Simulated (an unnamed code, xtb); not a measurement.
One start, two levels: C2H8F2Si2 (intended: SMILES F[SiH2]CC[SiH2]F), positions of Si2 and C4 exchanged.

```xyz
14

F      1.1765     2.4075    -0.8731
Si     0.5577    -0.8611    -0.4305
C     -0.5471     0.0548    -0.9672
C     -0.3451     1.8411    -0.4174
Si     0.3376    -1.2807     1.3888
F     -1.1824    -1.9687     1.6335
H     -0.4931     1.9435     1.0413
H     -1.3820     2.6624    -1.0591
H     -0.5084     0.0462    -2.0769
H     -1.5475    -0.3166    -0.6592
H      0.5319    -1.8176    -0.9938
H      1.5570    -0.4018    -0.5863
H      0.4683    -0.0683     2.2092
H      1.3764    -2.2405     1.7904
```
Charge 0, spin multiplicity 1.

With GFN2-xTB in xtb the first stationary point (minimum) lies 1845.7 kJ/mol below the start; the exchanged atoms bond to their new neighbours (relative to the intended structure: lost F1–Si2, Si2–H7, Si2–H8, C4–Si5 …; formed F1–C4, Si2–Si5, Si2–H11, Si2–H12 …), SMILES FCC[SiH2][SiH2]F; point group C1.

Problem. What does PBE0/def2-TZVP, restricted as run in the unnamed code give from the same start?

Solution. The same connectivity: the first stationary point (minimum) lies 1352.2 kJ/mol below the start; the exchanged atoms bond to their new neighbours (relative to the intended structure: lost F1–Si2, Si2–H7, Si2–H8, C4–Si5 …; formed F1–C4, Si2–Si5, Si2–H11, Si2–H12 …), SMILES FCC[SiH2][SiH2]F; point group C1.
Bonds (Å): F1–C4 1.388, Si2–C3 1.893, Si2–Si5 2.348, Si2–H11 1.490, Si2–H12 1.488, C3–C4 1.510, C3–H9 1.095, C3–H10 1.095, C4–H7 1.095, C4–H8 1.094, Si5–F6 1.612, Si5–H13 1.486, Si5–H14 1.487; angles (°): C3–Si2–Si5 112.3, C3–Si2–H11 108.4, C3–Si2–H12 111.7, Si5–Si2–H11 108.9, Si5–Si2–H12 107.7, H11–Si2–H12 107.8, Si2–C3–C4 114.4, Si2–C3–H9 108.4, Si2–C3–H10 108.0, C4–C3–H9 110.4, C4–C3–H10 108.7, H9–C3–H10 106.8, F1–C4–C3 110.2, F1–C4–H7 107.3 (the first ones only). PBE0: Another start of this set ends 198.4 kJ/mol lower at this level (the intended structure, SMILES F[SiH2]CC[SiH2]F; C2). Bonds are judged by distance (1.2 times the sum of covalent radii, 1.32 for bridging hydrogen, 1.5 where pieces are held stiffly; atoms across a flat four-ring of two O, N, S or halogen bridges, and doubly bridged s-block atoms, are not joined).
